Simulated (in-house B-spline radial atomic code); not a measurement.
Stripping curium of all its electrons. The total binding energy is the sum of the 96 successive ionisation energies. Configuration: [Rn] (5f5/2)6 (5f7/2)1 (6d3/2)1 7s2. Computed with a B-spline radial code for spherical atoms: Dirac-Hartree-Fock, average of the jj configuration, Fermi nucleus of rms radius 5.81532 fm.

Dirac-Coulomb total energy: -31324.7327 hartree. First-order corrections (hartree): Breit 42.76, self-energy 40.87, vacuum polarisation -10.29, recoil 0.0387.

Problem. What total binding energy follows, and how does it compare with the sum of NIST's ionisation energies?

Solution. 850393 eV from the corrected total, against 849924 ± 1100 eV from NIST's table (measured, semi-empirical and theoretical entries, uncertainties added in quadrature). The difference, -468 eV, is within about twice the table's uncertainty, so it can't show the correlation energy.

Problem. What share of the binding belongs to the last two electrons?

Solution. 34 % by NIST's values (289051.1 eV).

Cost: the calculation behind this took 1.8 s of wall time on one thread (processor not recorded).
